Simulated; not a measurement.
Yb IV, 67 electrons, occupied as [Kr] 4d10 4f14 5s2 5p5 (not the ground configuration). Method: scalar-relativistic Kohn-Sham, LDA (Slater exchange, Perdew-Wang correlation), spin-polarised, spherical densities, finite nucleus; open shells are filled with parallel spins first (spin-orbit coupling, left out, can overturn this in heavy ions); Fermi nuclear charge, rms radius 5.3108 fm; computed with a radial shooting solver on a logarithmic mesh with Libxc functionals.

Radial electron density D(r) = 4 pi r^2 rho(r):

r (bohr)   D(r) (e/bohr)    spin D(r)
0.0008184          4.365  -0.00000825
0.0009452          5.494   -0.0000100
0.001083           6.811   -0.0000119
0.001251           8.523   -0.0000140
0.001433           10.50   -0.0000159
0.001641           12.88   -0.0000174
0.001896           15.92   -0.0000178
0.002172           19.35   -0.0000161
0.002488           23.38   -0.0000104
0.002874           28.36   0.00000283
0.003292           33.78    0.0000270
0.003802           40.27    0.0000729
0.004356           47.06     0.000147
0.004991           54.39     0.000268
0.005764           62.51     0.000477
0.006604           70.24     0.000789
0.007566           77.63      0.00127
0.008737           84.59      0.00205
0.01001            89.84      0.00315
0.01156            93.47      0.00487
0.01324            94.77      0.00719
0.01517            93.97       0.0104
0.01752            91.25       0.0150
0.02008            87.83       0.0205
0.02319            84.77       0.0277
0.02657            83.99       0.0353
0.03044            86.60       0.0430
0.03515            93.66       0.0497
0.04027            103.6       0.0529
0.04614            114.6       0.0509
0.05328            123.8       0.0419
0.06104            126.9       0.0275
0.0705             122.7       0.0101
0.08077            113.1     -0.00113
0.09254            102.8     0.000885
0.1069             96.75       0.0227
0.1224             98.95       0.0573
0.1403             106.8       0.0897
0.162              113.8       0.0973
0.1856             111.5       0.0664
0.2143             96.75      0.00822
0.2456             76.73      -0.0297
0.2814             60.45      -0.0110
0.3249             54.67       0.0713
0.3723             58.76        0.152
0.4299             64.70        0.162
0.4926             64.22       0.0797
0.5643             56.05      -0.0243
0.6517             42.89      -0.0330
0.7467             31.15        0.129
0.8554             22.69        0.427
0.9879             17.13        0.761
1.132              13.61        0.960
1.307              10.37        0.969
1.498              7.412        0.808
1.716              4.741        0.567
1.982              2.562        0.322
2.27               1.233        0.157
2.601             0.5056       0.0624
3.004             0.1628       0.0185
3.441            0.04611      0.00453
3.974           0.009812     0.000746
4.553           0.001852    0.0000945

D(r) has 4 maxima, at r = 0.0135, 0.0606, 0.169, 0.458 bohr, and minima at 0.0257, 0.110, 0.322 bohr, inside which lie 1.91, 11.13, 29.69 electrons.

Time and hardware: the calculation behind this took 0.25 s of wall time on one thread (processor not recorded).
